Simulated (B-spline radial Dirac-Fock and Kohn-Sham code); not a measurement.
Photoabsorption cross section of Fm⁷⁺ by shell

System: the Fm⁷⁺ ion, [Rn] 5f7.

Model: a relativistic central-field model (Hartree-Slater potential of the initial state, Latter tail, multipole expansion of the photon field, Dirac-Fock thresholds). Program: an atomic code on a B-spline grid.

Computed thresholds (eV): K 142041.1, L1 27708.5, L2 26764.7, L3 20990.6, M1 7340.9, M2 6911.1, M3 5541.2, M4 4880.3, M5 4620.1, N1 2084.0, N2 1884.5, N3 1509.3, N4 1196.3, N5 1129.7, N6 716.0, N7 698.1, O1 579.8, O2 495.3, O3 398.5, O4 271.4, O5 256.5, O6 117.6, O7 115.1, P1 169.6, P2 138.6, P3 117.4.

```tsv
photon energy (eV)	total (b)	K (%)	L (%)	M (%)	N (%)	O (%)	P (%)
300	604300	–	–	–	–	77.1	22.9
436	835200	–	–	–	–	90.4	9.6
800	4.215e+06	–	–	–	85.8	13.4	0.8
1000	2.988e+06	–	–	–	84.8	14.4	0.9
3130	392900	–	–	–	83.8	15.0	1.2
4280	190600	–	–	–	82.6	16.0	1.4
5390	341900	–	–	67.7	26.3	5.4	0.5
6000	306000	–	–	72.1	22.7	4.8	0.5
9251.7	114700	–	–	74.1	20.7	4.7	0.6
22000	29050	–	56.3	32.2	8.9	2.2	0.4
58200	3874	–	74.4	18.8	5.2	1.4	0.3
63100	3135	–	74.4	18.7	5.2	1.4	0.3
150000	1222	74.1	19.4	4.8	1.3	0.4	0.1
```
